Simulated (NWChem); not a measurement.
# AlH5SO; SMILES of its parts S.[OH][AlH2]

```xyz
8

Al     0.6822    -0.9444    -0.0096
H      1.4593    -1.0821    -1.3962
H      1.4341    -0.8770     1.3917
O     -0.9768    -1.4564     0.0501
H     -1.3720    -2.0004    -0.6333
S     -0.0783     1.5726    -0.0574
H     -1.3029     0.9946    -0.0034
H     -0.0194     1.7308     1.2835
```
Atoms are numbered in this order, from 1.

Computed with NWChem. Pople sets run with spherical d functions. All runs use the structure optimised with PBE0/def2-SVP. LC-ωPBE (HJS hole) with 6-31G*; x = 1 − exp(−ω/0.25 bohr⁻¹) is a scale chosen for this fit.

| row | x | −ε(HOMO) (eV) |
|---|---|---|
| ω = 0.05 | 0.181 | 6.79 |
| ω = 0.10 | 0.330 | 7.51 |
| ω = 0.20 | 0.551 | 8.72 |
| ω = 0.25 | 0.632 | 9.21 |
| ω = 0.80 | 0.959 | withheld |

Question: Fit a straight line of the last column on the one before it, predict the withheld value, and compare with the run.

Answer: 
1. Means of the 4 shown rows: x = 0.4235, y = 8.058. Slope Σ(x − x̄)(y − ȳ)/Σ(x − x̄)² = 0.6833/0.1273 = 5.369; intercept 5.784.
2. The shown rows scatter about the line by 0.035 (root mean square); the largest residual is -0.05, at ω = 0.10.
3. At x = 0.959 (ω = 0.80; beyond the shown range) the line gives 10.93.
4. The run gives 11.41, +0.48 from the line, 13.8 times the scatter.
